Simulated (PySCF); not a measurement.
Cu(CO)Br, CBrCuO (singlet state).
Structure used (PBE0-D3(BJ)/def2-SVP), in Å, numbered top down from 1:
```xyz
4
CBrCuO angstrom
Cu    -0.0082    0.0071   -0.6395
C      0.0017   -0.0007    1.1811
O      0.0142   -0.0121    2.3104
Br    -0.0077    0.0056   -2.8520
```

Level of theory: PBE0-D3(BJ)/def2-SVP geometry optimisation, gas phase (PySCF 2.14.0).

(1) Which atoms are bound to Cu1, and at what distances?

(2) What is the shape at Cu1?

(3) What are the other bond lengths?

(4) Give some angles away from the centre.

(5) What are the rotational constants (commonest isotopes, rigid rotor)?

## Answers

(1) 2 atoms: C2 1.821 Å, Br4 2.212 Å. The nearest atom not counted as bound is O3, at 2.95 Å.

(2) Linear: angle 179.6°.

(3) C2–O3 1.129 Å.

(4) Cu1–C2–O3 179.5°.

(5) B = 1011 MHz (linear).

Point group: C∞v (tolerance 0.08 Å). Charge 0, singlet. No frequency check.

---

Species: MnCl2 (sextet state).
Geometry (PBE0-D3(BJ)/def2-SVP, Å), atoms numbered from 1 in this order:
```xyz
3
MnCl2 angstrom
Mn    -0.0058   -0.0322   -0.0068
Cl     0.0140   -0.0719    2.1789
Cl    -0.0246    0.0069   -2.1920
```

Method used: PySCF 2.14.0, PBE0-D3(BJ)/def2-SVP geometry optimisation, gas phase.

(1) Which atoms are bound to Mn1, and at what distances?

(2) What is the shape at Mn1?

(3) What are the rotational constants (commonest isotopes, rigid rotor)?

Results:

(1) 2 atoms: Cl3 2.186 Å, Cl2 2.186 Å.

(2) Linear: angle 180.0°.

(3) B = 1512 MHz (linear).

Point group: D∞h (every atom within 0.08 Å of its image). Charge 0, sextet. ⟨S²⟩ = 8.765 (exact for a sextet: 8.75). Stationary, but not proved a minimum.

Timing: of two timed runs behind this (PBE0-D3(BJ)/def2-SVP geometry optimisation; inputs of 3 to 4 atoms), the shorter took 17 s of wall time and the longer 37 s, on one thread of Arm Neoverse V2 (where recorded). Some hosts were shared with other jobs, which can slow a run.
